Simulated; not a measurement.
Q: Isoelectronic series with 11 electrons, each ion in its NIST ground configuration. All-electron calculation, scalar-relativistic Kohn-Sham, PBE, spin-polarised, spherical densities, point nucleus; open shells are filled with parallel spins first (spin-orbit coupling, left out, can overturn this in heavy ions). Program: a radial shooting solver on a logarithmic mesh with Libxc functionals. Total energies (hartree) and mean radii <r> (bohr) (* marks an orbital that is empty in some or all of the ions):

ion,configuration,E (hartree),4s up*,3p up*,3s down*,3s up,2p down,2p up,2s down
S5+,[Ne] 3s1,-392.15726,2.878,1.492,1.393,1.410,0.4374,0.4382,0.4756
Sc10+,[Ne] 3s1,-726.51302,1.755,0.9138,0.9009,0.9070,0.3024,0.3027,0.3392
Ga20+,[Ne] 3s1,-1713.95056,0.9972,0.5209,0.5317,0.5336,0.1869,0.1870,0.2142
Kr25+,[Ne] 3s1,-2370.78721,0.8198,0.4288,0.4407,0.4419,0.1567,0.1568,0.1802
Nb30+,[Ne] 3s1,-3139.67464,0.6952,0.3642,0.3756,0.3765,0.1347,0.1348,0.1551
Pd35+,[Ne] 3s1,-4023.75571,0.6026,0.3161,0.3266,0.3273,0.1180,0.1180,0.1358
Sb40+,[Ne] 3s1,-5026.78237,0.5308,0.2790,0.2884,0.2889,0.1048,0.1048,0.1204
Ba45+,[Ne] 3s1,-6153.2053,0.4735,0.2494,0.2575,0.2579,0.09414,0.09417,0.1078
Pm50+,[Ne] 3s1,-7408.2910,0.4265,0.2252,0.2320,0.2324,0.08531,0.08534,0.09726
Dy55+,[Ne] 3s1,-8798.2757,0.3872,0.2051,0.2106,0.2109,0.07788,0.07790,0.08831
Lu60+,[Ne] 3s1,-10330.5691,0.3538,0.1880,0.1923,0.1925,0.07153,0.07155,0.08057
Os65+,[Ne] 3s1,-12014.0299,0.3249,0.1733,0.1764,0.1766,0.06604,0.06606,0.07379
Tl70+,[Ne] 3s1,-13859.3433,0.2997,0.1605,0.1624,0.1625,0.06123,0.06125,0.06778
Rn75+,[Ne] 3s1,-15879.5539,0.2773,0.1493,0.1499,0.1501,0.05698,0.05700,0.06238
Pa80+,[Ne] 3s1,-18090.8352,0.2573,0.1394,0.1387,0.1388,0.05320,0.05321,0.05748
Cm85+,[Ne] 3s1,-20513.6437,0.2392,0.1305,0.1285,0.1286,0.04980,0.04981,0.05299

Estimate the row of Fe15+ ([Ne] 3s1).

A: E (hartree) -1166.56269; 4s up* 1.271; 3p up* 0.6631; 3s down* 0.6687; 3s up 0.6719; 2p down 0.2311; 2p up 0.2313; 2s down 0.2630.

Time and hardware: 17 timed runs behind this took 0.08 to 0.1 s of wall time each (median 0.09 s), on one thread (processor not recorded).
